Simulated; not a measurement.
Fr79+, 8 electrons, occupied as [He] 2s2 2p3 7s1 (not the ground configuration).

Calculated with a radial shooting solver on a logarithmic mesh with Libxc functionals: Dirac Kohn-Sham, PBEsol, spin-unpolarised, spherical densities, point nucleus; open shells fill j = l - 1/2 first.

Energy parts (hartree):
part                       energy
total                 -13523.3423
kinetic                17504.3701
electron-nucleus      -31488.0732
Hartree                  585.9914
exchange-correlation    -125.6307

Orbitals (lengths in bohr, moments of r in powers of bohr; <r^-3> diverges for s and p1/2):
| orbital | occ. | eigenvalue (hartree) | <r^-3> | small-component weight |
|---|---|---|---|---|
| 1s1/2 | 2 | -4062.863 | - | 1.12e-01 |
| 2s1/2 | 2 | -988.5562 | - | 2.75e-02 |
| 2p1/2 | 2 | -972.1305 | - | 2.73e-02 |
| 2p3/2 | 1 | -857.9211 | 31010 | 2.39e-02 |
| 7s1/2 | 1 | -69.81790 | - | 1.89e-03 |

The highest occupied level is 7s1/2 at -1899.8 eV. Summed over all electrons, <r^2> = 0.8325 bohr^2, which gives a Langevin (diamagnetic) susceptibility term of -0.659 x 10^-6 cm^3/mol.

The calculation behind this took 0.05 s of wall time on one thread (processor not recorded).
